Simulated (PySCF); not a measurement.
One ligand changed at a time: L-Cu-X. Isolated molecules, 0 K electronic values unless said otherwise. One relaxed conformer stands for each flexible species; it need not be the lowest. Multiplicities are imposed; where one is given, others were not computed.

The HOMO from two functionals at the same geometries (TPSS-D3(BJ)/def2-SVP), both in PySCF: PBE-D3(BJ)/def2-TZVP and TPSSh-D3(BJ)/def2-TZVP. 

```json
[
 {"species": "L = CO, X = OH ([Cu(CO)(OH)])", "TPSSh-D3(BJ)/def2-TZVP (eV)": "-6.43"},
 {"species": "L = NH3, X = CH3 ([Cu(NH3)(CH3)])", "TPSSh-D3(BJ)/def2-TZVP (eV)": "-4.74"},
 {"species": "L = H2O, X = Cl", "TPSSh-D3(BJ)/def2-TZVP (eV)": "-5.81"},
 {"species": "L = CNH, X = H ([Cu(CNH)(H)])", "TPSSh-D3(BJ)/def2-TZVP (eV)": "-5.75"}
]
```

Task: What does PBE-D3(BJ)/def2-TZVP give for each?

Result: 
- L = CO, X = OH ([Cu(CO)(OH)]): -5.93
- L = NH3, X = CH3 ([Cu(NH3)(CH3)]): -4.39
- L = H2O, X = Cl: -5.16
- L = CNH, X = H ([Cu(CNH)(H)]): -5.33
Over these rows, drawn at random from the members with no instability flagged (it was tested for open shells, ions and some series alone), PBE minus TPSSh-D3(BJ): mean +0.48 eV, from +0.35 eV to +0.65 eV.
